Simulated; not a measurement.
## Nudged elastic band run: FH5O2W

The input (input.yaml):

```yaml
crystal:
  periodic: [false, false, false]
  atoms:
    - { symbol: W, position_ang: [-0.032827, -0.133995, 0.260919] }
    - { symbol: O, position_ang: [0.706011, -0.066967, 2.022201] }
    - { symbol: H, position_ang: [0.217834, -0.631149, 2.644442] }
    - { symbol: H, position_ang: [1.306915, 0.878915, 0.193193] }
    - { symbol: H, position_ang: [-0.100753, 1.23455, -0.715397] }
    - { symbol: O, position_ang: [-1.836169, 0.499188, 0.304216] }
    - { symbol: H, position_ang: [-2.415535, -0.109024, 0.793505] }
    - { symbol: F, position_ang: [-0.192749, -1.969919, -0.161328] }
    - { symbol: H, position_ang: [0.878974, -0.239298, -1.160851] }
basis:
  gaussian: { orbitals: def2-mTZVP }
hamiltonian:
  xc: pbe0
  dispersion: d4
neb:
  order_check: false
  images: 5
  f_tol: 0.05
  max_iterations: 60
  final_atoms:
    - { symbol: W, position_ang: [-0.57579015, -0.38443697, 0.10693103] }
    - { symbol: O, position_ang: [1.45503489, -0.13438567, 1.07580855] }
    - { symbol: H, position_ang: [1.43927498, 0.70788678, 1.54747521] }
    - { symbol: H, position_ang: [1.59434267, -0.84001028, 1.72333882] }
    - { symbol: H, position_ang: [-0.56282377, 1.11237796, 0.92555379] }
    - { symbol: O, position_ang: [-2.34452252, -0.19484202, -0.33460042] }
    - { symbol: H, position_ang: [-2.80643044, 0.6394776, -0.48535357] }
    - { symbol: F, position_ang: [0.10381949, -2.09757836, 0.57855021] }
    - { symbol: H, position_ang: [0.22879586, 0.65381197, -0.95680363] }
  initial_path:
    images:
      - { positions_ang: [[-0.032827, -0.133995, 0.260919], [0.706011, -0.066967, 2.022201], [0.217834, -0.631149, 2.644442], [1.306915, 0.878915, 0.193193], [-0.100753, 1.23455, -0.715397], [-1.836169, 0.499188, 0.304216], [-2.415535, -0.109024, 0.793505], [-0.192749, -1.969919, -0.161328], [0.878974, -0.239298, -1.160851]] }
      - { positions_ang: [[-0.0156219, -0.09974885, 0.17528844], [0.76714714, -0.00167651, 1.99890341], [0.13557358, -0.46898917, 2.52010534], [1.44913073, 0.60640854, 0.416382], [-0.07037987, 1.38427253, -0.51834914], [-1.8638317, 0.30965538, 0.17725422], [-2.37513563, -0.11678625, 0.81533031], [-0.11204654, -1.93856293, -0.06021742], [0.6168652, -0.21227173, -1.34379716]] }
      - { positions_ang: [[0.0015832, -0.06550269, 0.08965789], [0.82828328, 0.06361397, 1.97560582], [0.05331316, -0.30682935, 2.39576867], [1.59134645, 0.33390207, 0.639571], [-0.04000674, 1.53399506, -0.32130129], [-1.8914944, 0.12012277, 0.05029245], [-2.33473627, -0.12454849, 0.83715561], [-0.03134408, -1.90720687, 0.04089316], [0.35475639, -0.18524547, -1.52674332]] }
      - { positions_ang: [[0.0187883, -0.03125654, 0.00402733], [0.88941942, 0.12890446, 1.95230824], [-0.02894726, -0.14466952, 2.27143201], [1.73356218, 0.06139561, 0.86276001], [-0.00963361, 1.68371758, -0.12425343], [-1.9191571, -0.06940985, -0.07666933], [-2.2943369, -0.13231074, 0.85898092], [0.04935838, -1.8758508, 0.14200374], [0.09264759, -0.1582192, -1.70968947]] }
      - { positions_ang: [[-0.17940452, -0.14898335, 0.03832856], [1.07795791, 0.04114108, 1.66014168], [0.46046016, 0.13951591, 2.03011308], [1.68715568, -0.23907302, 1.14961961], [-0.19403033, 1.49327104, 0.22568231], [-2.06094557, -0.11122057, -0.16264636], [-2.46503475, 0.12495204, 0.41086942], [0.06751208, -1.94975999, 0.28751923], [0.13803035, 0.11245785, -1.45872753]] }
      - { positions_ang: [[-0.37759733, -0.26671016, 0.0726298], [1.2664964, -0.0466223, 1.36797512], [0.94986757, 0.42370135, 1.78879414], [1.64074917, -0.53954165, 1.43647922], [-0.37842705, 1.3028245, 0.57561805], [-2.20273405, -0.1530313, -0.24862339], [-2.6357326, 0.38221482, -0.03724208], [0.08566579, -2.02366917, 0.43303472], [0.1834131, 0.38313491, -1.20776558]] }
      - { positions_ang: [[-0.57579015, -0.38443697, 0.10693103], [1.45503489, -0.13438567, 1.07580855], [1.43927498, 0.70788678, 1.54747521], [1.59434267, -0.84001028, 1.72333882], [-0.56282377, 1.11237796, 0.92555379], [-2.34452252, -0.19484202, -0.33460042], [-2.80643044, 0.6394776, -0.48535357], [0.10381949, -2.09757836, 0.57855021], [0.22879586, 0.65381197, -0.95680363]] }
```

Run as:

```bash
$ dft run input.yaml --threads 4 --pin off --max-ram 5120MiB --backend cpu --events-out ev --progress --plain --runs-dir out
```

Output, in part (warnings, iteration lines):

```
NEB end point (image 0): max|allowed force component| = 1.896e-2 eV/Å (the criterion of neb.relax_end_points is 1.000e-2)
NEB end point (image 6): max|allowed force component| = 1.081e-2 eV/Å (the criterion of neb.relax_end_points is 1.000e-2)
NEB iter   1: max|band force component| = 5.007e1 eV/Å  barrier→ = 15.6423 eV  barrier← = 15.0384 eV  Δτ_max = 0.1972 Å  (330 SCF iters)
NEB iter   2: max|band force component| = 1.734e1 eV/Å  barrier→ = 4.2326 eV  barrier← = 3.6286 eV  Δτ_max = 0.2000 Å  (229 SCF iters)
NEB iter   3: max|band force component| = 1.072e1 eV/Å  barrier→ = 4.1387 eV  barrier← = 3.5348 eV  Δτ_max = 0.2000 Å  (222 SCF iters)
NEB iter   4: max|band force component| = 2.855e0 eV/Å  barrier→ = 3.8238 eV  barrier← = 3.2198 eV  Δτ_max = 0.2000 Å  (206 SCF iters)
NEB iter   5: max|band force component| = 1.459e0 eV/Å  barrier→ = 3.2569 eV  barrier← = 2.6529 eV  Δτ_max = 0.2000 Å  (205 SCF iters)
NEB iter   6: max|band force component| = 1.377e0 eV/Å  barrier→ = 2.9188 eV  barrier← = 2.3148 eV  Δτ_max = 0.1991 Å  (202 SCF iters)
NEB iter   7: max|band force component| = 1.284e0 eV/Å  barrier→ = 2.7056 eV  barrier← = 2.1017 eV  Δτ_max = 0.2000 Å  (197 SCF iters)
NEB iter   8: max|band force component| = 1.122e0 eV/Å  barrier→ = 2.6380 eV  barrier← = 2.0340 eV  Δτ_max = 0.2000 Å  (202 SCF iters)
NEB iter   9: max|band force component| = 2.342e0 eV/Å  barrier→ = 2.4752 eV  barrier← = 1.8713 eV  Δτ_max = 0.1008 Å  (204 SCF iters)
NEB iter  10: max|band force component| = 2.111e0 eV/Å  barrier→ = 2.1525 eV  barrier← = 1.5485 eV  Δτ_max = 0.0997 Å  (196 SCF iters)
NEB iter  11: max|band force component| = 1.599e0 eV/Å  barrier→ = 1.6861 eV  barrier← = 1.0822 eV  Δτ_max = 0.0990 Å  (193 SCF iters)
NEB iter  12: max|band force component| = 1.376e0 eV/Å  barrier→ = 1.3870 eV  barrier← = 0.7830 eV  Δτ_max = 0.0998 Å  (187 SCF iters)
NEB iter  13: max|band force component| = 8.219e-1 eV/Å  barrier→ = 1.4392 eV  barrier← = 0.8352 eV  Δτ_max = 0.1008 Å  (195 SCF iters)
NEB iter  14: max|band force component| = 5.205e-1 eV/Å  barrier→ = 1.4766 eV  barrier← = 0.8726 eV  Δτ_max = 0.1000 Å  (185 SCF iters)
NEB iter  15: max|band force component| = 4.756e-1 eV/Å  barrier→ = 1.3684 eV  barrier← = 0.7644 eV  CI = image 4  Δτ_max = 0.1004 Å  (188 SCF iters)
NEB iter  16: max|band force component| = 1.364e0 eV/Å  barrier→ = 1.3656 eV  barrier← = 0.7616 eV  CI = image 4  Δτ_max = 0.0501 Å  (178 SCF iters)
NEB iter  17: max|band force component| = 1.778e0 eV/Å  barrier→ = 1.3988 eV  barrier← = 0.7948 eV  CI = image 4  Δτ_max = 0.1009 Å  (181 SCF iters)
NEB iter  18: max|band force component| = 1.928e0 eV/Å  barrier→ = 1.4126 eV  barrier← = 0.8086 eV  CI = image 4  Δτ_max = 0.1994 Å  (183 SCF iters)
NEB iter  19: max|band force component| = 2.109e0 eV/Å  barrier→ = 1.4544 eV  barrier← = 0.8504 eV  CI = image 3  Δτ_max = 0.1983 Å  (199 SCF iters)
NEB iter  20: max|band force component| = 1.214e0 eV/Å  barrier→ = 1.5391 eV  barrier← = 0.9351 eV  CI = image 3  Δτ_max = 0.2000 Å  (196 SCF iters)
NEB iter  21: max|band force component| = 1.280e0 eV/Å  barrier→ = 1.6664 eV  barrier← = 1.0624 eV  CI = image 3  Δτ_max = 0.2000 Å  (202 SCF iters)
NEB iter  22: max|band force component| = 1.361e0 eV/Å  barrier→ = 1.9543 eV  barrier← = 1.3503 eV  CI = image 3  Δτ_max = 0.1997 Å  (198 SCF iters)
NEB iter  23: max|band force component| = 1.600e0 eV/Å  barrier→ = 2.2060 eV  barrier← = 1.6020 eV  CI = image 3  Δτ_max = 0.2000 Å  (193 SCF iters)
NEB iter  24: max|band force component| = 1.651e0 eV/Å  barrier→ = 2.3500 eV  barrier← = 1.7461 eV  CI = image 3  Δτ_max = 0.1967 Å  (194 SCF iters)
NEB iter  25: max|band force component| = 1.042e0 eV/Å  barrier→ = 2.4177 eV  barrier← = 1.8138 eV  CI = image 3  Δτ_max = 0.2000 Å  (202 SCF iters)
NEB iter  26: max|band force component| = 1.175e0 eV/Å  barrier→ = 2.3337 eV  barrier← = 1.7297 eV  CI = image 3  Δτ_max = 0.1003 Å  (199 SCF iters)
NEB iter  27: max|band force component| = 1.125e0 eV/Å  barrier→ = 2.2722 eV  barrier← = 1.6683 eV  CI = image 3  Δτ_max = 0.1004 Å  (191 SCF iters)
NEB iter  28: max|band force component| = 7.757e-1 eV/Å  barrier→ = 2.2276 eV  barrier← = 1.6237 eV  CI = image 3  Δτ_max = 0.1006 Å  (195 SCF iters)
NEB iter  29: max|band force component| = 6.925e-1 eV/Å  barrier→ = 2.1806 eV  barrier← = 1.5767 eV  CI = image 3  Δτ_max = 0.1015 Å  (191 SCF iters)
NEB iter  30: max|band force component| = 9.664e-1 eV/Å  barrier→ = 2.1326 eV  barrier← = 1.5287 eV  CI = image 3  Δτ_max = 0.1001 Å  (191 SCF iters)
NEB iter  31: max|band force component| = 1.150e0 eV/Å  barrier→ = 2.0634 eV  barrier← = 1.4594 eV  CI = image 3  Δτ_max = 0.1989 Å  (193 SCF iters)
NEB iter  32: max|band force component| = 1.049e0 eV/Å  barrier→ = 1.8355 eV  barrier← = 1.2315 eV  CI = image 3  Δτ_max = 0.1991 Å  (191 SCF iters)
NEB iter  33: max|band force component| = 8.758e-1 eV/Å  barrier→ = 1.6480 eV  barrier← = 1.0440 eV  CI = image 3  Δτ_max = 0.2000 Å  (194 SCF iters)
NEB iter  34: max|band force component| = 1.146e0 eV/Å  barrier→ = 1.6348 eV  barrier← = 1.0309 eV  CI = image 3  Δτ_max = 0.1000 Å  (191 SCF iters)
NEB iter  35: max|band force component| = 1.121e0 eV/Å  barrier→ = 1.6140 eV  barrier← = 1.0100 eV  CI = image 3  Δτ_max = 0.2000 Å  (189 SCF iters)
NEB iter  36: max|band force component| = 8.138e-1 eV/Å  barrier→ = 1.6248 eV  barrier← = 1.0208 eV  CI = image 3  Δτ_max = 0.2000 Å  (190 SCF iters)
NEB iter  37: max|band force component| = 5.981e-1 eV/Å  barrier→ = 1.5340 eV  barrier← = 0.9300 eV  CI = image 3  Δτ_max = 0.1981 Å  (190 SCF iters)
NEB iter  38: max|band force component| = 7.130e-1 eV/Å  barrier→ = 1.3930 eV  barrier← = 0.7891 eV  CI = image 3  Δτ_max = 0.1006 Å  (194 SCF iters)
NEB iter  39: max|band force component| = 7.059e-1 eV/Å  barrier→ = 1.2952 eV  barrier← = 0.6912 eV  CI = image 3  Δτ_max = 0.1007 Å  (193 SCF iters)
NEB iter  40: max|band force component| = 8.965e-1 eV/Å  barrier→ = 1.4090 eV  barrier← = 0.8051 eV  CI = image 3  Δτ_max = 0.1014 Å  (190 SCF iters)
NEB iter  41: max|band force component| = 5.902e-1 eV/Å  barrier→ = 1.3920 eV  barrier← = 0.7881 eV  CI = image 3  Δτ_max = 0.1014 Å  (189 SCF iters)
NEB iter  42: max|band force component| = 8.404e-1 eV/Å  barrier→ = 1.3733 eV  barrier← = 0.7693 eV  CI = image 3  Δτ_max = 0.0500 Å  (190 SCF iters)
NEB iter  43: max|band force component| = 2.715e-1 eV/Å  barrier→ = 1.3646 eV  barrier← = 0.7607 eV  CI = image 3  Δτ_max = 0.1002 Å  (182 SCF iters)
NEB iter  44: max|band force component| = 3.064e-1 eV/Å  barrier→ = 1.3566 eV  barrier← = 0.7526 eV  CI = image 3  Δτ_max = 0.0986 Å  (181 SCF iters)
NEB iter  45: max|band force component| = 4.247e-1 eV/Å  barrier→ = 1.3616 eV  barrier← = 0.7576 eV  CI = image 3  Δτ_max = 0.0493 Å  (192 SCF iters)
NEB iter  46: max|band force component| = 3.160e-1 eV/Å  barrier→ = 1.3609 eV  barrier← = 0.7570 eV  CI = image 3  Δτ_max = 0.0496 Å  (184 SCF iters)
NEB iter  47: max|band force component| = 2.762e-1 eV/Å  barrier→ = 1.3608 eV  barrier← = 0.7569 eV  CI = image 3  Δτ_max = 0.1008 Å  (182 SCF iters)
NEB iter  48: max|band force component| = 3.558e-1 eV/Å  barrier→ = 1.3603 eV  barrier← = 0.7563 eV  CI = image 3  Δτ_max = 0.1001 Å  (189 SCF iters)
NEB iter  49: max|band force component| = 3.639e-1 eV/Å  barrier→ = 1.3599 eV  barrier← = 0.7559 eV  CI = image 3  Δτ_max = 0.1014 Å  (185 SCF iters)
NEB iter  50: max|band force component| = 4.267e-1 eV/Å  barrier→ = 1.3598 eV  barrier← = 0.7558 eV  CI = image 3  Δτ_max = 0.0500 Å  (191 SCF iters)
NEB iter  51: max|band force component| = 4.405e-1 eV/Å  barrier→ = 1.3598 eV  barrier← = 0.7558 eV  CI = image 3  Δτ_max = 0.0500 Å  (183 SCF iters)
NEB iter  52: max|band force component| = 5.398e-1 eV/Å  barrier→ = 1.3596 eV  barrier← = 0.7556 eV  CI = image 3  Δτ_max = 0.0998 Å  (184 SCF iters)
NEB iter  53: max|band force component| = 7.124e-1 eV/Å  barrier→ = 1.3593 eV  barrier← = 0.7553 eV  CI = image 3  Δτ_max = 0.1975 Å  (181 SCF iters)
NEB iter  54: max|band force component| = 8.535e-1 eV/Å  barrier→ = 1.3590 eV  barrier← = 0.7550 eV  CI = image 3  Δτ_max = 0.1972 Å  (191 SCF iters)
NEB iter  55: max|band force component| = 1.206e0 eV/Å  barrier→ = 1.3587 eV  barrier← = 0.7547 eV  CI = image 3  Δτ_max = 0.1943 Å  (188 SCF iters)
NEB iter  56: max|band force component| = 1.071e0 eV/Å  barrier→ = 1.3585 eV  barrier← = 0.7545 eV  CI = image 3  Δτ_max = 0.1963 Å  (190 SCF iters)
NEB iter  57: max|band force component| = 8.007e-1 eV/Å  barrier→ = 1.3585 eV  barrier← = 0.7545 eV  CI = image 3  Δτ_max = 0.1949 Å  (185 SCF iters)
NEB iter  58: max|band force component| = 6.826e-1 eV/Å  barrier→ = 1.3585 eV  barrier← = 0.7545 eV  CI = image 3  Δτ_max = 0.1978 Å  (193 SCF iters)
NEB iter  59: max|band force component| = 6.187e-1 eV/Å  barrier→ = 1.3585 eV  barrier← = 0.7545 eV  CI = image 3  Δτ_max = 0.1968 Å  (195 SCF iters)
NEB iter  60: max|band force component| = 6.374e-1 eV/Å  barrier→ = 1.3585 eV  barrier← = 0.7545 eV  CI = image 3  Δτ_max = 0.1976 Å  (180 SCF iters)
Error: NEB band did not converge after 60 iterations: max|band force component| = 6.37e-1 eV/Å (threshold 5.0e-2); raise `neb.max_iterations` in a new run, which can start from the last band evaluated (`neb.initial_path`, with `crystal.atoms` and `neb.final_atoms` set to its first and last images), …
```

It did not converge within its limit. The band didn't meet its force threshold, so its energies are provisional: the largest band force was still 0.64 eV/Å, and over the last iterations the top stayed at 1.36 eV. Neighbouring images lie up to 3.7 Å apart, so the band is torn or far too coarse. Inner images lie below an end point, which means an intermediate or an end that isn't the lowest structure nearby. The orbitals stay closed-shell, which can raise the energy where a bond breaks towards radicals; this wasn't checked here.

Final band (atoms are numbered from 1 in the order of the input):

```csv
image,path coordinate (Å),energy (eV),W1–H4 (Å),O2–H4 (Å)
0,0.00,0.00,1.68,2.15
1,3.67,-0.13,1.71,2.37
2,7.34,0.13,1.72,3.43
3,10.88,1.36,1.79,1.36
4,14.34,0.83,2.75,0.96
5,17.81,0.89,2.64,0.97
6,21.27,0.60,2.74,0.97
```

Time of the run: 8.3 min on 4 threads of Arm Neoverse V1, with other jobs on the host, peak memory 0.32 GiB.
